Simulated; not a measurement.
Polarisability of the berkelium ion Bk2+, [Rn] 5f9, at imaginary frequency. All-electron calculation, scalar-relativistic Kohn-Sham, LDA (Slater exchange, VWN5 correlation), spin-polarised, spherical densities, finite nucleus; open shells are filled with parallel spins first (spin-orbit coupling, left out, can overturn this in heavy ions); Fermi nuclear charge, rms radius 5.82 fm (estimated from 0.836 A^(1/3) + 0.57 fm). Program: a radial shooting solver on a logarithmic mesh with Libxc functionals. Response by self-consistent Sternheimer equations with the Hartree and adiabatic LDA kernel, the relativistic mass of each level held fixed and spin-orbit coupling left out.

w (hartree)  alpha1(iw) (bohr^3)
0.00266                    12.24
0.0143                     12.22
0.0360                     12.10
0.0697                     11.74
0.118                      11.08
0.186                      10.14
0.280                      9.088
0.413                      8.024
0.605                      6.878
0.892                      5.536
1.35                       4.019
2.12                       2.530
3.59                       1.316
6.94                      0.5080
17.5                      0.1144

Static values: alpha1 = 12.24 bohr^3 (1.814 angstrom^3; uncoupled 31.40). C6 = 86.42, triple-dipole C9 = 646.4 atomic units. One-pole (London) frequency 4 C6 / (3 alpha1^2) = 0.769 hartree, against 0.601 for minus the highest occupied eigenvalue.

Time and hardware: the run behind this took 4.3 s of wall time on one thread (processor not recorded).
